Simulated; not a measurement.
Reactions of `[CH3][Ge]([CH3])([CH3])[C]#N`.

Calculated with an electronic-structure code (gas phase, PBE0-D4/def2-TZVP geometries, no zero-point term in ΔE). CCSD(T)/CBS is the MP2 limit (def2-TZVPP, def2-QZVPP) plus CCSD(T) − MP2 in def2-TZVPP, frozen cores. This one scheme is used for every species. DFT in def2-TZVPP. Elements past krypton have def2 core potentials. For Ge, In outer-core shells are correlated without core-valence functions, which leaves a few kJ/mol of doubt a bond. Scalar relativity is left out up to krypton. One conformer a species, not always the lowest.

```
                                                                                                   reaction  B2PLYP (kcal/mol)  ωB97X-V (kcal/mol)  CCSD(T)/CBS(def2) (kcal/mol)
                                `[CH3][Ge]([CH3])([CH3])[C]#N` + CH₃OH → `COC#N` + `[CH3][GeH]([CH3])[CH3]`               26.2                25.8                          29.0
                       `[CH3][Ge]([CH3])([CH3])[C]#N` + `[SiH3]SS` → `CSS[SiH3]` + `[CH3][GeH]([CH3])[C]#N`                7.7                 7.5                           8.0
                         `[CH3][Ge]([CH3])([CH3])[C]#N` + `OB(S)Cl` → `COB(S)Cl` + `[CH3][GeH]([CH3])[C]#N`               20.4                19.9                          21.6
`[CH3][Ge]([CH3])([CH3])[C]#N` + `C[NH][In]([Cl])[Cl]` → `C[N](C)[In]([Cl])[Cl]` + `[CH3][GeH]([CH3])[C]#N`               15.1                14.7                          15.2
                                   `[CH3][Ge]([CH3])([CH3])[C]#N` + NH₃ → `N#CN` + `[CH3][GeH]([CH3])[CH3]`               20.4                19.8                          23.2
                  `[CH3][Ge]([CH3])([CH3])[C]#N` + `C=C[SiH2]O` → `C=C[SiH](C)O` + `[CH3][GeH]([CH3])[C]#N`               -2.4                -2.6                          -2.3
```

Largest T1 diagnostic: 0.014, for `C[N](C)[In]([Cl])[Cl]`.

Wall times of runs on species here (4 to 15 atoms): PBE0-D4/def2-TZVPP single point (15 runs), 0.46 to 12 s each on 2 to 4 threads, plus one NVIDIA H100 GPU for one of the runs; PBE0-D4/def2-TZVP vibrational analysis (14 runs), 7.5 s to 6 min each on 2 to 4 threads, plus one NVIDIA H100 GPU for 2 of the runs. They ran on various AMD EPYC, Arm Neoverse and Intel Xeon processors (where recorded). Some hosts and some GPUs were shared with other jobs. The program was a development build.
